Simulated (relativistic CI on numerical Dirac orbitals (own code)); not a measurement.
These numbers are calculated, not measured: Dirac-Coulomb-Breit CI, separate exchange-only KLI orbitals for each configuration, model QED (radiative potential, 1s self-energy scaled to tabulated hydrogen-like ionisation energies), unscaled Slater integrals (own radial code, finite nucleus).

Configurations in the expansion (outside the closed core [Ar] 3d10): 4s²4p⁶, 4s²4p⁵4d, 4s²4p⁵4f, 4s4p⁶4d, 4s4p⁶4f, 4s²4p⁵5s, 4p⁶4d4f, 4s²4p⁵5p, 4s²4p⁵5d, 4s4p⁶5s, 4s²4p⁵5f, 4s²4p⁵5g, 4s4p⁶5p, 4p⁶4f5s, 4s4p⁶5d, 4s²4p⁵6s, 4s²4p⁵6p, 4s4p⁶5f, 4s4p⁶5g, 4s²4p⁵6d, 4s²4p⁵6f, 4p⁶4d², 4p⁵4d³, 4p⁵4d²4f, 4p⁵4d²5s, 4p⁵4d²5p, 4p⁶4f², 4p⁵4d4f², 4p⁵4f³, 4p⁵4f²5s, 4p⁵4f²5p, 4p⁶4d5s, 4p⁵4d4f5s, 4p⁵4d5s², 4p⁵4d5s5p. Double excitations out of closed p, d and f shells are left out; levels of such configurations are missing from the list, as are those of other unlisted configurations, and high levels can miss mixing partners. These lack a partner that the ground configuration has and come out too high: 4s²4p⁵5d, 4s²4p⁵5f, 4s²4p⁵5g, 4s²4p⁵6s, 4s²4p⁵6p.

At this charge energies of transitions that change n are usually good to better than 1 %, and those within a shell (Δn = 0) to a few per cent.

Outline of the computed level scheme of Hs LXXIII. Lowest level of each configuration: 4s²4p⁶ ¹S0 at 0.00 eV; 4s²4p⁵4d ³P°0 at 275.96 eV; 4s²4p⁵4f ³D1 at 751.70 eV; 4s4p⁶4d ³D1 at 1263.72 eV; 4s4p⁶4f ³F°2 at 1736.69 eV; 4s²4p⁵5s ³P°2 at 1796.67 eV; 4s²4p⁵5p ³P1 at 1899.25 eV; 4s²4p⁵5d ³P°0 at 2382.90 eV.

Some strong electric-dipole decays among the lowest 45 levels: 4s²4p⁵5s ¹P°1 → 4s²4p⁶ ¹S0 (4.4e+13 s⁻¹); 4s²4p⁵4d ³D°1 → 4s²4p⁶ ¹S0 (3.4e+13 s⁻¹); 4s²4p⁵5p ³D2 → 4s²4p⁵4d ³F°3 (2.5e+13 s⁻¹); 4s4p⁶4d ³D2 → 4s²4p⁵4d ³F°3 (2.4e+13 s⁻¹); 4s4p⁶4f ³F°3 → 4s²4p⁵4f ³G4 (2.3e+13 s⁻¹); 4s4p⁶4f ³F°4 → 4s²4p⁵4f ³G5 (2.2e+13 s⁻¹); 4s4p⁶4d ³D3 → 4s²4p⁵4d ³F°4 (2.2e+13 s⁻¹); 4s4p⁶4d ³D1 → 4s²4p⁵4d ³P°1 (1.5e+13 s⁻¹).

LS names give the leading component of a level, which can be under half, so a name can repeat, a term be missing and a line seem to break the LS rules.

Run time: the calculation behind this took 8.5 s of wall time on one thread of AMD EPYC 7R43 (Zen 3). The host was shared with other jobs.
